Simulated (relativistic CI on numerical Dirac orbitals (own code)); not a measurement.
Calculated levels, Ra LIII

Method of calculation: Dirac-Coulomb-Breit CI, KLI orbitals optimised for each configuration, a model potential for QED, unscaled Slater integrals (own radial code, finite nucleus).

CI space (outside the closed core [Ar] 3d10): 4s2.4p6, 4s2.4p5.4d, 4s2.4p5.4f, 4s.4p6.4d, 4s.4p6.4f, 4p6.4d.4f, 4s2.4p5.5s, 4s2.4p5.5p, 4s2.4p5.5d, 4s.4p6.5s, 4s2.4p5.5f, 4s.4p6.5p, 4s2.4p5.5g, 4s.4p6.5d, 4p6.4f.5s, 4s.4p6.5f, 4s2.4p5.6s, 4s2.4p5.6p, 4s.4p6.5g, 4s2.4p5.6d, 4s2.4p5.6f, 4p6.4d2, 4p5.4d3, 4p5.4d2.4f, 4p5.4d2.5s, 4p5.4d2.5p, 4p6.4f2, 4p5.4d.4f2, 4p5.4f3, 4p5.4f2.5s, 4p5.4f2.5p, 4p6.4d.5s, 4p5.4d.4f.5s, 4p5.4d.5s2, 4p5.4d.5s.5p. Double excitations out of closed p, d and f shells are left out; levels of such configurations are missing from the list, as are those of other unlisted configurations, and high levels can miss mixing partners. These lack a partner that the ground configuration has and come out too high: 4s2.4p5.5d, 4s2.4p5.5f, 4s2.4p5.5g, 4s2.4p5.6s, 4s2.4p5.6p.

| No. | Configuration | Term | J | E (eV) | % | Next component (%) | Landé g |
| --- | --- | --- | --- | --- | --- | --- | --- |
| 1 | 4s2.4p6 | 1S | 0 | 0.00 | 100 |  |  |
| 2 | 4s2.4p5.4d | 3P° | 0 | 198.98 | 100 |  |  |
| 3 | 4s2.4p5.4d | 3P° | 1 | 206.07 | 68 | 31 3D° | 1.178 |
| 4 | 4s2.4p5.4d | 3F° | 3 | 208.77 | 56 | 37 1F° | 1.063 |
| 5 | 4s2.4p5.4d | 3D° | 2 | 210.75 | 53 | 19 3F° | 1.069 |
| 6 | 4s2.4p5.4d | 3F° | 4 | 252.68 | 100 |  | 1.243 |
| 7 | 4s2.4p5.4d | 1D° | 2 | 256.08 | 47 | 43 3P° | 1.201 |
| 8 | 4s2.4p5.4d | 3D° | 3 | 263.05 | 70 | 29 1F° | 1.227 |
| 9 | 4s2.4p5.4d | 1P° | 1 | 285.56 | 52 | 28 3D° | 0.959 |
| 10 | 4s2.4p5.4d | 3F° | 2 | 441.97 | 73 | 21 1D° | 0.762 |
| 11 | 4s2.4p5.4d | 1P° | 1 | 468.08 | 47 | 42 3D° | 0.843 |
| 12 | 4s2.4p5.4d | 3P° | 2 | 491.74 | 45 | 38 3D° | 1.272 |
| 13 | 4s2.4p5.4d | 3F° | 3 | 495.02 | 42 | 35 1F° | 1.104 |
| 14 | 4s2.4p5.4f | 3D | 1 | 496.87 | 97 | 3 4s.4p6.4d 3D | 0.493 |
| 15 | 4s2.4p5.4f | 3D | 2 | 504.50 | 67 | 31 3F | 1.004 |
| 16 | 4s2.4p5.4f | 3G | 4 | 506.48 | 56 | 40 1G | 1.031 |
| 17 | 4s2.4p5.4f | 3F | 3 | 510.69 | 54 | 22 3G | 1.009 |
| 18 | 4s2.4p5.4f | 3G | 5 | 517.44 | 100 |  | 1.194 |
| 19 | 4s2.4p5.4f | 1F | 3 | 520.91 | 48 | 40 3D | 1.123 |
| 20 | 4s2.4p5.4f | 3F | 4 | 526.42 | 70 | 26 1G | 1.171 |
| 21 | 4s2.4p5.4f | 1D | 2 | 528.00 | 64 | 24 3F | 0.935 |
| 22 | 4s.4p6.4d | 3D | 1 | 602.83 | 97 | 3 4s2.4p5.4f 3D | 0.492 |
| 23 | 4s.4p6.4d | 3D | 2 | 605.88 | 69 | 28 1D | 1.107 |
| 24 | 4s.4p6.4d | 3D | 3 | 647.91 | 97 | 1 4s2.4p5.4f 3F | 1.319 |
| 25 | 4s.4p6.4d | 1D | 2 | 658.71 | 71 | 28 3D | 1.040 |
| 26 | 4s2.4p5.4f | 3G | 3 | 741.71 | 72 | 20 1F | 0.821 |
| 27 | 4s2.4p5.4f | 3F | 2 | 750.46 | 44 | 35 1D | 0.881 |
| 28 | 4s2.4p5.4f | 3D | 3 | 757.72 | 52 | 30 3F | 1.194 |
| 29 | 4s2.4p5.4f | 3G | 4 | 758.07 | 40 | 34 1G | 1.079 |
| 30 | 4s.4p6.4f | 3F° | 2 | 899.01 | 100 |  | 0.660 |
| 31 | 4s.4p6.4f | 3F° | 3 | 901.16 | 78 | 22 1F° | 1.058 |
| 32 | 4s.4p6.4f | 3F° | 4 | 912.80 | 100 |  | 1.244 |
| 33 | 4s.4p6.4f | 1F° | 3 | 918.01 | 78 | 22 3F° | 1.013 |
| 34 | 4s2.4p5.5s | 3P° | 2 | 1098.56 | 100 |  | 1.494 |
| 35 | 4s2.4p5.5s | 1P° | 1 | 1101.18 | 66 | 34 3P° | 1.162 |
| 36 | 4s2.4p5.5p | 3P | 1 | 1166.86 | 49 | 33 3S | 1.520 |
| 37 | 4s2.4p5.5p | 3D | 2 | 1168.06 | 50 | 33 1D | 1.157 |
| 38 | 4p6.4d2 | 3F | 2 | 1206.24 | 72 | 24 1D | 0.768 |
| 39 | 4p6.4d2 | 3P | 0 | 1218.24 | 68 | 31 1S |  |
| 40 | 4p6.4d2 | 3F | 3 | 1253.15 | 99 | 1 4p5.4d2.4f 3F | 1.076 |
| 41 | 4p6.4d2 | 3P | 2 | 1258.64 | 50 | 28 1D | 1.172 |
| 42 | 4p6.4d2 | 1G | 4 | 1260.42 | 72 | 27 3F | 1.061 |
| 43 | 4p6.4d2 | 3P | 1 | 1260.60 | 99 | 1 4p5.4d2.4f 3P | 1.494 |
| 44 | 4s2.4p5.5p | 1P | 1 | 1271.29 | 55 | 36 3S | 1.312 |
| 45 | 4s2.4p5.5p | 3D | 3 | 1271.49 | 100 |  | 1.328 |

Energies count from the lowest computed level; ° marks odd parity.

The mean weight of the leading LS term, summed over parents, in these 45 levels is 71 %, and that of the leading jj configuration (from the same eigenvectors) 98 %, so jj coupling describes them better and the LS labels are nominal.

At this charge energies of transitions that change n are usually good to better than 1 %, and those within a shell (Δn = 0) to a few per cent.

LS names give the leading component of a level, which can be under half, so a name can repeat, a term be missing and a line seem to break the LS rules.

The calculation behind this needed 2.7 s (wall time) on one thread of Intel Xeon 6975P-C (Granite Rapids). The host was shared with other jobs.
